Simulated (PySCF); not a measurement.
C2H3O, doublet, at a GFN2-xTB geometry.

Here is a job for PySCF.
```python
from pyscf import gto, scf, dft

mol = gto.M(
    atom='''
C    -0.982806   -0.640317    0.009182
C     0.008928    0.456806    0.003562
H    -0.514694   -1.629554   -0.005653
H    -1.602347   -0.538696    0.898221
H    -1.628027   -0.524487   -0.859623
O     1.198543    0.474226   -0.013676
''',
    basis='def2-tzvpp',
    charge=0,
    spin=1,
    verbose=4,
)

mf = dft.UKS(mol)
mf.xc = 'm062x'
mf = mf.density_fit(auxbasis='def2-universal-jkfit')
mf.kernel()
```

### Question
Give the dipole moment at the level DF-M062X/def2-TZVPP run with PySCF.

### Answer
2.78 D

### Question
What Mulliken (on the basis functions themselves) charges in atom order does DF-M062X/def2-TZVPP give?

### Answer
C1 -0.26, C2 0.04, H3 0.13, H4 0.14, H5 0.14, O6 -0.18

### Question
Predict the number of basis functions from DF-M062X/def2-TZVPP.

### Answer
135

### Question
Give the nuclear repulsion energy at the level DF-M062X/def2-TZVPP.

### Answer
63.0125 Eh

These values belong to the state on which the SCF converged, which isn't shown to be the lowest.

### Question
Roughly what does it cost on one core?

### Answer
about 27 core-seconds (a rough figure).
